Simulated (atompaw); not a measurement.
PBE PAW (atompaw) dataset for Ac (Z = 89), scalar-relativistic all-electron reference.

Ac (Z = 89), PAW, made with atompaw 4.2.0.5 (PBE, scalar-relativistic). Core [Xe] 4f14 5d10, reference 5f0 6s2 6p6 6d1 7s1.75 7p0 (charge +0.25). Waves: 6s (bound); 7s (bound); 6p (bound); 7p (bound, empty); 6d (bound); 6d channel at 4 Ry; 5f (bound, empty); 5f channel at 0.8 Ry. Local part: bessel scheme, radius 2.25 bohr. Core correction: smooth core density matched at 2.55 bohr. Augmentation charge: besselshape compensation charge, radius 2.60 bohr; PAW radius 3.00 bohr; waves and projectors: bloechl.

What the tests gave:

```
Cutoffs needed                                           : 12 Ry and 15 Ry (the cutoffs (Ry, on a coarse ladder) from which the occupation-weighted sum of valence levels, in a spherical-Bessel basis at the reference potential, stays within 10 and 1 mRy of its value at 400 Ry) The cutoffs count occupied waves only; the empty 5f level needs 18 Ry at the loose tolerance.
Ghost test                                               : no extra level below or beside the all-electron valence levels (s, p, d, f tested) (spherical-Bessel basis up to 400 Ry, 20 bohr box)
Lowest eigenvalue of the overlap operator                : 0.38 (s channel)
Overlap eigenvalues printed by atompaw (projector basis) : 0.258, 0.495, 0.724, 1.11, 2.04, 4.3, 6.68, 11.5
Share of each valence orbital outside the PAW sphere     : 6s 1 %, 7s 83 %, 6p 7 %, 7p 95 %, 6d 56 %, 5f 17 %
```

Generation and tests took about 11 s on one core of a shared server CPU.
